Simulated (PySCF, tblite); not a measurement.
Isomers of C3H10F2N2Si. Calculated harmonic vibrations of the isolated species, GFN2-xTB (tblite), most abundant isotopes, no scaling. Against measured fundamentals such values can be off by several per cent, at times by over 20. Modes of hydrogen on silicon can be 10 to 20 % off. One conformer each.

Electronic energies: PBE0/pcSseg-1 single points on the GFN2-xTB geometries (PySCF, gas phase).

| SMILES | electronic energy, lowest = 0 (kcal/mol) |
| --- | --- |
| C[C@@H](F)[Si](N)(N)CF | 76.5 |
| CN[Si](F)(F)N(C)C | 0.0 |
| N[SiH](N)[C@H](F)CCF | 78.0 |
| N[SiH2]NCCC(F)F | 81.8 |
| NC[C@H]([SiH2]N)C(F)F | 95.5 |
| CN(C)[Si@@H](N)C(F)F | 91.7 |
| CN[Si@H](N)CC(F)F | 74.1 |

Problem. How do GFN2-xTB zero-point energies change the relative energies?

Solution. 
| SMILES | ZPE (kcal/mol) | of it from modes above 1550 cm⁻¹ | electronic (kcal/mol) | with ZPE, lowest = 0 (kcal/mol) | lowest mode (cm⁻¹) | rings |
| --- | --- | --- | --- | --- | --- | --- |
| CN[Si](F)(F)N(C)C | 88.1 | 43.3 | 0.0 | 0.0 | 40 | 0 |
| CN[Si@H](N)CC(F)F | 85.7 | 43.6 | 74.1 | 71.7 | 31 | 0 |
| C[C@@H](F)[Si](N)(N)CF | 86.3 | 45.6 | 76.5 | 74.7 | 34 | 0 |
| N[SiH](N)[C@H](F)CCF | 85.7 | 44.4 | 78.0 | 75.6 | 38 | 0 |
| N[SiH2]NCCC(F)F | 85.1 | 42.3 | 81.8 | 78.7 | 36 | 0 |
| CN(C)[Si@@H](N)C(F)F | 85.5 | 42.8 | 91.7 | 89.0 | 38 | 0 |
| NC[C@H]([SiH2]N)C(F)F | 85.3 | 45.1 | 95.5 | 92.7 | 45 | 0 |

The zero-point energies span 3.0 kcal/mol, from `N[SiH2]NCCC(F)F` to `CN[Si](F)(F)N(C)C`. The order is unchanged.

Problem. And how do the electronic energies of GFN2-xTB itself compare?

Solution. `CN[Si](F)(F)N(C)C` 0.0; `CN[Si@H](N)CC(F)F` 76.8; `C[C@@H](F)[Si](N)(N)CF` 90.8; `N[SiH](N)[C@H](F)CCF` 82.7; `N[SiH2]NCCC(F)F` 71.6; `CN(C)[Si@@H](N)C(F)F` 80.2; `NC[C@H]([SiH2]N)C(F)F` 92.5 kcal/mol, lowest = 0. Against the energies above, taken from the same isomer `CN[Si](F)(F)N(C)C`, the largest difference is 14.3 kcal/mol.

Problem. What do entropy and thermal enthalpy add at 298.15 K and 1 bar (rigid rotor, harmonic oscillator, one conformer each)?

Solution. 
| SMILES | point group | symmetry number | S (cal/(mol K)) | H − H(0) (kcal/mol) | ZPE + H − H(0) − TS (kcal/mol) |
| --- | --- | --- | --- | --- | --- |
| CN[Si](F)(F)N(C)C | C1 | 1 | 106.3 | 7.92 | 64.3 |
| CN[Si@H](N)CC(F)F | C1 | 1 | 106.7 | 7.82 | 61.7 |
| C[C@@H](F)[Si](N)(N)CF | C1 | 1 | 108.3 | 8.18 | 62.2 |
| N[SiH](N)[C@H](F)CCF | C1 | 1 | 104.6 | 7.75 | 62.3 |
| N[SiH2]NCCC(F)F | C1 | 1 | 103.7 | 7.33 | 61.5 |
| CN(C)[Si@@H](N)C(F)F | C1 | 1 | 106.4 | 7.90 | 61.6 |
| NC[C@H]([SiH2]N)C(F)F | C1 | 1 | 100.6 | 7.27 | 62.6 |

Wall times with 18 atoms in the input: PBE0/pcSseg-1 NMR shielding in PySCF (7 runs), 48 to 71 s each. They ran on one thread of Arm Neoverse N1. The hosts were shared, so the times are rough.
